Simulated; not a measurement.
The numbers below are computed, except where a source is named.
Lr8+, 95 electrons, occupied as [Rn] 5f9.

Code: a radial shooting solver on a logarithmic mesh with Libxc functionals. Model: scalar-relativistic Kohn-Sham, LB94 model potential, spin-polarised, spherical densities, finite nucleus; open shells are filled with parallel spins first (spin-orbit coupling, left out, can overturn this in heavy ions); Fermi nuclear charge, rms radius 5.95 fm (estimated from 0.836 A^(1/3) + 0.57 fm).

Energy parts (hartree):
kinetic: 46705.8299
electron-nucleus: -96861.0909
Hartree: 13255.5079
(The LB94 potential has no energy functional, so no total or exchange-correlation energy is given.)

Orbitals (lengths in bohr, moments of r in powers of bohr; <r^-3> diverges for s and p1/2; r(max) is where P^2 peaks):
| orbital | occ. | eigenvalue (hartree) | <r^2> | r(max) | <r^-3> |
|---|---|---|---|---|---|
| 1s down | 1 | -5672.259 | 0.0001863 | 0.006484 | - |
| 1s up | 1 | -5672.259 | 0.0001863 | 0.006484 | - |
| 2s down | 1 | -1115.078 | 0.002738 | 0.04010 | - |
| 2s up | 1 | -1115.076 | 0.002738 | 0.04010 | - |
| 2p down | 3 | -884.4113 | 0.002632 | 0.03563 | 78570 |
| 2p up | 3 | -884.4099 | 0.002632 | 0.03563 | 78570 |
| 3s up | 1 | -295.5896 | 0.01763 | 0.1147 | - |
| 3s down | 1 | -295.5791 | 0.01763 | 0.1147 | - |
| 3p up | 3 | -233.1793 | 0.01993 | 0.1205 | 19930 |
| 3p down | 3 | -233.1649 | 0.01992 | 0.1205 | 19930 |
| 3d up | 5 | -188.2400 | 0.01679 | 0.09914 | 1966 |
| 3d down | 5 | -188.2305 | 0.01679 | 0.09914 | 1966 |
| 4s up | 1 | -84.04586 | 0.07967 | 0.2543 | - |
| 4s down | 1 | -84.01710 | 0.07971 | 0.2543 | - |
| 4p up | 3 | -63.81813 | 0.09637 | 0.2778 | 5532 |
| 4p down | 3 | -63.80036 | 0.09643 | 0.2778 | 5526 |
| 4d up | 5 | -46.71008 | 0.1038 | 0.2803 | 509.3 |
| 4d down | 5 | -46.69446 | 0.1039 | 0.2803 | 508.6 |
| 4f up | 7 | -29.75354 | 0.09649 | 0.2382 | 118.9 |
| 4f down | 7 | -29.73005 | 0.09658 | 0.2383 | 118.8 |
| 5s up | 1 | -23.70661 | 0.3167 | 0.5121 | - |
| 5s down | 1 | -23.68969 | 0.3158 | 0.5117 | - |
| 5p up | 3 | -17.07055 | 0.4119 | 0.5769 | 1496 |
| 5p down | 3 | -17.02770 | 0.4101 | 0.5762 | 1506 |
| 5d up | 5 | -11.06711 | 0.5389 | 0.6393 | 118.3 |
| 5d down | 5 | -11.00035 | 0.5356 | 0.6380 | 119.5 |
| 6s up | 1 | -7.38804 | 1.326 | 1.032 | - |
| 6s down | 1 | -7.28249 | 1.333 | 1.032 | - |
| 6p up | 3 | -5.54082 | 1.885 | 1.220 | 323.1 |
| 5f up | 7 | -5.46331 | 0.8636 | 0.7368 | 18.42 |
| 6p down | 3 | -5.45280 | 1.909 | 1.223 | 316.5 |
| 5f down | 2 | -5.37435 | 0.8605 | 0.7332 | 18.71 |

The highest occupied level is 5f down at -146.24 eV. Spin moment in Bohr magnetons: 5. For comparison, the ionisation energy in NIST's Atomic Spectra Database is 143 eV (theoretical). In exact Kohn-Sham theory the highest level is minus the ionisation energy, but local and semilocal functionals leave it too shallow, through self-interaction and a potential that decays too fast; potentials with the right tail come closer. The spin density at the nucleus is -41.7 e/bohr^3 (1s -0.1, 2s 2.3, 3s -36.9, 4s 61.6, 5s -102.6, 6s 34.0). The density falls to 0.001 e/bohr^3 at r = 2.69 bohr. Summed over all electrons, <r^2> = 33.75 bohr^2, which gives a Langevin (diamagnetic) susceptibility term of -26.7 x 10^-6 cm^3/mol.

Timing: the calculation behind this took 0.5 s of wall time on one thread (processor not recorded).
